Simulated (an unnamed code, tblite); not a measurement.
Removing and adding an electron: Ti(C5H4Me)H3 (C6H10Ti). The state is a singlet with charge 0. Geometry: PBE-D4/def2-SVP. The unnamed code, gas phase; energy differences of separate SCF runs; the oxidised species was run as a doublet alone; the reduced species was run as a doublet alone.

```xyz
17

Ti   -1.323   -0.720   -0.307
C     0.700    0.457   -0.213
C     1.265    1.049   -1.467
C    -0.221    1.091    0.681
C    -0.554    0.162    1.709
C     0.160   -1.046    1.462
C     0.936   -0.865    0.280
H     1.511    0.264   -2.208
H     2.201    1.608   -1.248
H     0.555    1.761   -1.932
H    -0.608    2.111    0.576
H    -1.274    0.324    2.521
H     0.082   -1.966    2.053
H     1.592   -1.609   -0.187
H    -0.598   -1.734   -1.496
H    -2.047    0.693   -0.974
H    -2.377   -1.580    0.750
```

The xTB rows come from tblite. LC-ωPBE has ω = 0.4 bohr⁻¹. HOMO above LUMO, or a gap near zero within one spin, warns that the state may not be the lowest or that an electron is smeared out.

```json
{"level": "GFN2-xTB", "−HOMO (eV)": "10.19", "vertical IE (eV)": "12.76", "−LUMO (eV)": "8.34", "vertical EA (eV)": "5.37", "HOMO–LUMO gap (eV)": "1.85", "IE − EA (eV)": "7.38", "remarks": "–"}
{"level": "PBE-D4/def2-TZVPD", "−HOMO (eV)": "6.32", "vertical IE (eV)": "–", "−LUMO (eV)": "3.03", "vertical EA (eV)": "0.59", "HOMO–LUMO gap (eV)": "3.29", "IE − EA (eV)": "–", "remarks": "HOMO above zero (-1 doublet)"}
{"level": "PBE0-D4/def2-TZVP", "−HOMO (eV)": "7.43", "vertical IE (eV)": "9.13", "−LUMO (eV)": "1.86", "vertical EA (eV)": "–", "HOMO–LUMO gap (eV)": "5.57", "IE − EA (eV)": "–", "remarks": "–"}
{"level": "LC-ωPBE/def2-TZVPD", "−HOMO (eV)": "9.97", "vertical IE (eV)": "–", "−LUMO (eV)": "-0.35", "vertical EA (eV)": "0.87", "HOMO–LUMO gap (eV)": "10.32", "IE − EA (eV)": "–", "remarks": "–"}
```

Question: Estimate the rows for GFN1-xTB, PBE-D4/def2-TZVP, LC-ωPBE/def2-TZVP.

Answer: 
| level | −HOMO (eV) | vertical IE (eV) | −LUMO (eV) | vertical EA (eV) | HOMO–LUMO gap (eV) | IE − EA (eV) | remarks |
| --- | --- | --- | --- | --- | --- | --- | --- |
| GFN1-xTB | 10.91 | 13.55 | 9.31 | 6.43 | 1.60 | 7.12 | – |
| PBE-D4/def2-TZVP | 6.31 | 8.96 | 3.01 | – | 3.30 | – | gap within one spin near zero (+1 doublet) |
| LC-ωPBE/def2-TZVP | 9.97 | 9.27 | -0.42 | – | 10.39 | – | – |

   A HOMO above zero means that the electron is unbound at that level or that self-interaction error raises the level; the energy of removing that electron tells which. Raw xTB energy differences between charge states are shifted by several eV; the methods need an empirical correction for them.

Wall times with 17 atoms in the input: PBE-D4/def2-TZVP single point in the unnamed code (2 runs), 7.5 to 42 s each on 4 threads; LC-wPBE/def2-TZVP single point in the unnamed code (2 runs), 13 to 53 s each on 4 threads; PBE-D4/def2-TZVPD single point in the unnamed code (2 runs), 14 to 68 s each on 4 threads; LC-wPBE/def2-TZVPD single point in the unnamed code (2 runs), 21 s to 1.8 min each on 4 threads; PBE0-D4/def2-TZVP single point in the unnamed code (2 runs), 13 s to 2.8 min each on 4 threads. They ran on Arm Neoverse N1. Each time covers all that its run computed. The hosts were shared with other jobs. The unnamed code was a development build.
